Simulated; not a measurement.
Series CuX(IH): PBE-D4/def2-TZVPD single points on relaxed structures, gas phase. A negative affinity means that the extra electron isn't bound at that geometry and level; within about 0.2 eV of zero the sign isn't settled. Binding counts from free atoms in the multiplicity of their measured ground term, without zero-point energy. Names give formal oxidation states. A dash marks a value that wasn't run or was left out as unsound. The structures are stationary points that may keep the symmetry of their start. Remarks come from the PBE and PBE0 runs and from stability tests at other levels; not every state was tested. A HOMO above zero means that the electron is unbound at that level and held by the basis, or that self-interaction error raises the level; the energy of removing that electron tells which. HOMO above LUMO (over both spins in singlets and doublets, within one spin in higher multiplets; at PBE or PBE0), or a gap under 0.15 eV within one spin, warns that the state may not be the lowest or that an electron is smeared out.

Task: Estimate the order by binding per atom (eV), lowest first.
A. Cu(IH)F (C3H4CuFN2) (singlet)
B. Cu(IH)(OH) (C3H5CuN2O) (singlet)
C. Cu(IH)(SeMe) (C4H7CuN2Se) (singlet)
D. Cu(IH)(SH) (C3H5CuN2S) (singlet)

Result: C (4.25), D (4.31), B (4.43), A (4.51).

In full:

```
                  species  atoms    state            geometry  HOMO (eV)  LUMO (eV)  gap (eV)  vertical EA (eV)  binding per atom (eV)  point group (within 0.1 Å)                                                                                  remarks
      Cu(IH)F (C3H4CuFN2)     11  singlet    PBE0-D4/def2-SVP      -4.91      -1.51      3.41             -0.31                   4.51                         C2v                                                             HOMO above zero (-1 doublet)
   Cu(IH)(OH) (C3H5CuN2O)     12  singlet  r2SCAN-D4/def2-SVP      -4.32      -1.35      2.97             -0.40                   4.43                          Cs                                                             HOMO above zero (-1 doublet)
   Cu(IH)(SH) (C3H5CuN2S)     12  singlet  r2SCAN-D4/def2-SVP      -4.28      -1.57      2.71             -0.28                   4.31                          Cs                                                             HOMO above zero (-1 doublet)
 Cu(IH)(CF3) (C4H4CuF3N2)     14  singlet     PBE-D4/def2-SVP      -4.92      -1.94      2.98                 –                   4.53                           –  HOMO above zero (-1 doublet), gap within one spin near zero at PBE or PBE0 (-1 doublet)
Cu(IH)(SeMe) (C4H7CuN2Se)     15  singlet    PBE0-D4/def2-SVP      -3.70      -1.65      2.05                 –                   4.25                           –  HOMO above zero (-1 doublet), gap within one spin near zero at PBE or PBE0 (-1 doublet)
```

The gap (eV) runs from 2.05 (Cu(IH)(SeMe)) to 3.41 (Cu(IH)F). The vertical EA (eV) runs from -0.40 (Cu(IH)(OH)) to -0.28 (Cu(IH)(SH)).

Wall-clock times, where recorded: PBE-D4/def2-TZVPD single point (8 runs, 11 to 15 atoms), 2.3 to 18 s each on 2 to 4 threads, plus one NVIDIA H100 GPU for 2 of the runs; PBE0-D4/def2-TZVP single point (5 runs, 11 to 15 atoms), 4.5 to 23 s each on 2 to 4 threads; PBE-D4/def2-SVP relaxation (14 atoms), 15 s on 4 threads; PBE0-D4/def2-SVP relaxation (2 runs, 11 to 15 atoms), 15 to 34 s each on 2 to 4 threads; r2SCAN-D4/def2-SVP relaxation (2 runs, 12 atoms), 12 to 73 s each on 4 threads. They ran on 2 to 4 threads of various AMD EPYC, Arm Neoverse and Intel Xeon processors, plus one NVIDIA H100 GPU for 2 of the runs. Launch command of the longest: `dft run in.yaml --threads 4 --pin off --events-out ev --progress --plain --max-ram 4787MiB`. Each time covers all that its run computed. The hosts and some GPUs were shared, so the times are rough. The program was a development build.
